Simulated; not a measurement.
C₁₀H₂F₁₂O₅Ti⁻, that is TiO(hfac)2 with one electron more. Total charge -1; doublet. Geometry r2SCAN-D4/def2-SVP, that of the neutral singlet; atoms count from 1.

| atom | x (Å) | y (Å) | z (Å) |
| --- | --- | --- | --- |
| Ti1 | -0.056 | 0.344 | 0.774 |
| O2 | -0.160 | 0.989 | 2.227 |
| O3 | -1.622 | -0.919 | 0.636 |
| C4 | -1.744 | -2.152 | 0.885 |
| C5 | -3.184 | -2.671 | 0.767 |
| F6 | -3.614 | -2.514 | -0.488 |
| F7 | -3.984 | -1.982 | 1.580 |
| F8 | -3.273 | -3.969 | 1.083 |
| C9 | -0.707 | -3.034 | 1.212 |
| C10 | 0.612 | -2.563 | 1.221 |
| C11 | 1.773 | -3.535 | 1.471 |
| F12 | 2.493 | -3.125 | 2.515 |
| F13 | 2.564 | -3.572 | 0.395 |
| F14 | 1.338 | -4.777 | 1.717 |
| O15 | 0.977 | -1.371 | 1.011 |
| H16 | -0.917 | -4.084 | 1.404 |
| O17 | 1.581 | 1.174 | -0.063 |
| C18 | 1.738 | 2.193 | -0.795 |
| C19 | 3.207 | 2.530 | -1.084 |
| F20 | 3.774 | 1.520 | -1.749 |
| F21 | 3.866 | 2.711 | 0.060 |
| F22 | 3.326 | 3.640 | -1.822 |
| C23 | 0.717 | 2.971 | -1.352 |
| C24 | -0.617 | 2.592 | -1.156 |
| C25 | -1.746 | 3.368 | -1.847 |
| F26 | -2.606 | 3.825 | -0.937 |
| F27 | -2.400 | 2.556 | -2.682 |
| F28 | -1.278 | 4.408 | -2.549 |
| O29 | -1.017 | 1.617 | -0.459 |
| H30 | 0.958 | 3.830 | -1.975 |

Single mean-field runs in def2-TZVP are fitted with def2-universal-jkfit.

Question: Estimate the Mulliken populations of the heavy atoms from the PBE0/def2-TZVP orbitals of the program.

Answer: 
```tsv
atom	charge (e)	spin (α − β)	d electrons
Ti1	1.20	0.02	2.22
O2	-0.55	0.05	–
O3	-0.48	0.05	–
C4	0.29	0.23	–
C5	0.44	0.00	–
F6	-0.16	0.00	–
F7	-0.16	0.00	–
F8	-0.18	0.00	–
C9	-0.46	-0.12	–
C10	0.29	0.23	–
C11	0.44	0.00	–
F12	-0.16	0.00	–
F13	-0.16	0.00	–
F14	-0.18	0.00	–
O15	-0.48	0.05	–
O17	-0.48	0.05	–
C18	0.29	0.23	–
C19	0.44	0.00	–
F20	-0.16	0.00	–
F21	-0.16	0.00	–
F22	-0.18	0.00	–
C23	-0.46	-0.12	–
C24	0.29	0.23	–
C25	0.44	0.00	–
F26	-0.16	0.00	–
F27	-0.16	0.00	–
F28	-0.18	0.00	–
O29	-0.48	0.05	–
```
Mulliken values depend strongly on the basis.

Question: Where does the spin sit?

Answer: Summed by element: Ti 0.02, O 0.26, C 0.68, F 0.03, H 0.01, of 1 unpaired in all. Largest on single atoms: C10 0.23, C24 0.23, C4 0.23.

Question: And the Mayer bond orders between heavy atoms (over 0.3)?

Answer: Ti1–O2 2.13 (1.59 Å); Ti1–O3 0.53 (2.02 Å); Ti1–O15 0.53 (2.02 Å); Ti1–O17 0.53 (2.02 Å); Ti1–O29 0.53 (2.02 Å); O3–C4 1.28 (1.26 Å); C4–C5 1.05 (1.53 Å); C4–C9 1.33 (1.40 Å); C5–F6 1.15 (1.34 Å); C5–F7 1.17 (1.33 Å); C5–F8 1.13 (1.34 Å); C9–C10 1.33 (1.40 Å); C10–C11 1.05 (1.53 Å); C10–O15 1.28 (1.26 Å); C11–F12 1.16 (1.33 Å); C11–F13 1.16 (1.34 Å); C11–F14 1.13 (1.34 Å); O17–C18 1.28 (1.26 Å); C18–C19 1.05 (1.53 Å); C18–C23 1.33 (1.40 Å); C19–F20 1.15 (1.34 Å); C19–F21 1.17 (1.33 Å); C19–F22 1.13 (1.34 Å); C23–C24 1.33 (1.40 Å); C24–C25 1.05 (1.53 Å); C24–O29 1.28 (1.26 Å); C25–F26 1.16 (1.33 Å); C25–F27 1.16 (1.34 Å); C25–F28 1.13 (1.34 Å).
